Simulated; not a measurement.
Reactions of CH8AlNSi, SMILES `C[SiH2][NH][AlH2]`.

Isolated molecules relaxed with PBE0-D4/def2-TZVP; ΔE leaves out vibrations. CBS: MP2 limit from def2 TZ/QZ plus the TZ coupled-cluster correction, frozen cores. This one scheme is used for every species. For Se outer-core shells are correlated without core-valence functions, which leaves a few kJ/mol of doubt a bond. Scalar relativity is left out up to krypton. One conformer a species, not always the lowest.

(1) Order these by ΔE at CCSD(T)/CBS, lowest first. (Best estimate.)
A. `C[SiH2][NH][AlH2]` + silanol → `C[SiH2]O[SiH3]` + `[NH2][AlH2]`
B. `C[SiH2][NH][AlH2]` + `B[SiH](C)Cl` → `C[SiH](Cl)[NH][AlH2]` + `B[SiH2]C`
C. `C[SiH2][NH][AlH2]` + `NBO` → `OB[NH][AlH2]` + `C[SiH2]N`
D. `C[SiH2][NH][AlH2]` + `B[SeH]` → `[AlH2][SeH]` + `BN[SiH2]C`
E. `C[SiH2][NH][AlH2]` + `BN[SiH](C)C` → `BN([SiH2]C)[SiH](C)C` + `[NH2][AlH2]`
F. `C[SiH2][NH][AlH2]` + `CC([SiH3])BF` → `C[CH]([AlH2])BF` + `C[SiH2]N[SiH3]`

Largest T1 diagnostic: 0.013, for `B[SeH]`.

## Answers

(1) D (-67.0 kJ/mol), A (-55.5 kJ/mol), B (-15.7 kJ/mol), E (+6.8 kJ/mol), C (+24.1 kJ/mol), F (+43.0 kJ/mol).

Wall-clock times of runs on species here: PBE0-D4/def2-TZVP vibrational analysis (14 runs), 22 s to 6.1 min each. They ran on 2 to 4 threads of various Arm Neoverse and Intel Xeon processors (where recorded). Some shared hosts; development build.
